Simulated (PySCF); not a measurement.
## Cf(80+): ionisation energy

Cf(80+) [Ar] (1S) → Cf(81+) [Ne] 3s2 3p5 (2P), as a difference of total energies. Calculation: PySCF 2.14, in an uncontracted even-tempered set (16 s from 30 bohr⁻², ratio 2.5; 13 p from 38 bohr⁻², ratio 2.5; 4 d from 150 bohr⁻², ratio 2.7; 4 f from 230 bohr⁻², ratio 2.7); scalar relativity by spin-free X2C-1e. Correlated levels: outer shells: 1s2 frozen; virtual orbitals above 40 to 60 times the deepest correlated orbital energy dropped. The calculations carry no spin-orbit coupling.

```
                method  ionisation energy (eV)
                   UHF                 11707.7
                   LDA                 11706.5
                   PBE                 11708.3
                  PBE0                 11708.7
                r2SCAN                 11710.7
                  BP86                 11709.7
                M06-2X                 11710.0
    MP2 (outer shells)                 11709.0
SCS-MP2 (outer shells)                 11708.9
```

A first-order spin-orbit estimate (lowest level to lowest level, LS coupling) adds -407.8 eV.

Breit and QED terms and the two-electron picture change are absent.

For comparison: 11300 ± 150 eV (theoretical estimate listed by NIST; NIST Atomic Spectra Database, ionization energies).
